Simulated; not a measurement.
Results of a calculation; reference values are marked as such.
Ionisation of Db+, [Rn] 5f14 6d2 7s2, to Db2+, [Rn] 5f14 6d2 7s1, under several functionals. Scalar-relativistic Kohn-Sham, spin-unpolarised, spherical densities, finite nucleus; a radial shooting solver on a logarithmic mesh with Libxc functionals.

functional                                      E(Db+) (hartree)  Exc (hartree)  IE (eV)  -e(HOMO) (eV)  <r> HOMO (bohr)  IE error (eV)
TASK exchange with Perdew-Wang LDA correlation       -39450.8223      -598.3411   17.102         10.331            2.242         +3.102
AM05                                                 -39430.4732      -585.8092   16.951         10.667            2.279         +2.951
RPBE                                                 -39449.0234      -604.1034   16.821         10.558            2.289         +2.821
OLYP                                                 -39459.8857      -615.3694   16.587         10.450            2.273         +2.587
r2SCAN                                               -39452.8630      -602.9374   16.956         10.609            2.276         +2.956
Wu-Cohen GGA                                         -39445.6924      -600.7459   17.030         10.723            2.281         +3.030
exchange-only PBE                                    -39441.2240      -596.1995   16.178          9.710            2.326         +2.178

NIST Atomic Spectra Database: 14 eV (theoretical). Closest: exchange-only PBE. The Delta-SCF values span 0.92 eV, the total energies 29.41 hartree. The highest occupied level is 6d. Spin polarisation and multiplet splitting are left out, so open shells lie too high by an amount that depends on their filling. Spin-orbit splitting is averaged out at the scalar-relativistic level.

Beside tabulated values, note that spin-unpolarised runs miss the spin-polarisation part of the exchange energy of open shells, and scalar-relativistic runs lack spin-orbit coupling.

Cost: 14 timed runs behind this needed 0.12 to 0.15 s of wall time each (median 0.14 s), on one thread (processor not recorded).
